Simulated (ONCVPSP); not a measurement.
How hard is this lawrencium (Lr) ONCV potential?

ONCVPSP 4.0.1 input, shortened (lines: element, Z, core and valence counts, functional; n l f; lmax; l rc ep ncon nbas qcut; lloc lpopt rc5 dvloc0; l nproj debl; icmod fcfact rcfact), PBE, scalar-relativistic:

```
  Lr 103.00   13    5        4      upf
    1    0    2.00
    2    0    2.00
    2    1    6.00
    3    0    2.00
    3    1    6.00
    3    2   10.00
    4    0    2.00
    4    1    6.00
    4    2   10.00
    4    3   14.00
    5    0    2.00
    5    1    6.00
    5    2   10.00
    5    3   14.00
    6    0    2.00
    6    1    6.00
    7    0    1.00
    7    1    2.00
    3
    0    2.00    0.00    4    8    6.10
    1    2.90    0.00    3    7    5.70
    2    3.05    0.05    5    8    2.30
    3    1.30    0.00    4    9   12.80
    4    5    1.05    1.00
    0    2    2.60
    1    2    4.00
    2    1    3.70
    3    2    3.80
    0    0.00    0.00
```

In the d channel the program set the typed energies aside and used -0.156 Ha.

**Question.** For each optimised wave give the share of its norm inside rc, the residual kinetic energy above qcut (Ha) and the cutoffs (Ha) for errors of 10, 1, 0.1 and 0.01 mHa per electron.

**Answer.**

```json
{"wave": "6s", "norm inside rc": "0.973", "residual KE": "4.8e-06", "10 mHa": "9.7", "1 mHa": "13.3", "0.1 mHa": "15.8", "0.01 mHa": "17.8"}
{"wave": "7s", "norm inside rc": "0.099", "residual KE": "1.2e-05", "10 mHa": "8.2", "1 mHa": "13.0", "0.1 mHa": "16.1", "0.01 mHa": "20.1"}
{"wave": "6p", "norm inside rc": "0.986", "residual KE": "4.1e-10", "10 mHa": "6.1", "1 mHa": "8.0", "0.1 mHa": "9.7", "0.01 mHa": "11.1"}
{"wave": "7p", "norm inside rc": "0.095", "residual KE": "3.3e-09", "10 mHa": "4.0", "1 mHa": "6.1", "0.1 mHa": "7.5", "0.01 mHa": "8.8"}
{"wave": "d projector 1", "norm inside rc": "0.682", "residual KE": "1.1e-01", "10 mHa": "8.4", "1 mHa": "20.5", "0.1 mHa": "24.2", "0.01 mHa": "26.7"}
{"wave": "5f", "norm inside rc": "0.806", "residual KE": "9.1e-06", "10 mHa": "58.8", "1 mHa": "67.8", "0.1 mHa": "74.9", "0.01 mHa": "82.8"}
{"wave": "f projector 2", "norm inside rc": "0.066", "residual KE": "1.5e-05", "10 mHa": "55.9", "1 mHa": "66.9", "0.1 mHa": "75.5", "0.01 mHa": "84.2"}
```

The occupied waves need 68 Ha and 75 Ha for 1 and 0.1 mHa. Note: ghosts flagged at negative energy: s at -179.3 eV, p at -18.3 eV; GHOST(+) flagged for d at 34.6 eV. A true bound ghost makes a file unfit for plane-wave use.

The ONCVPSP run behind this took 9 s (wall time) on one thread (processor not recorded).
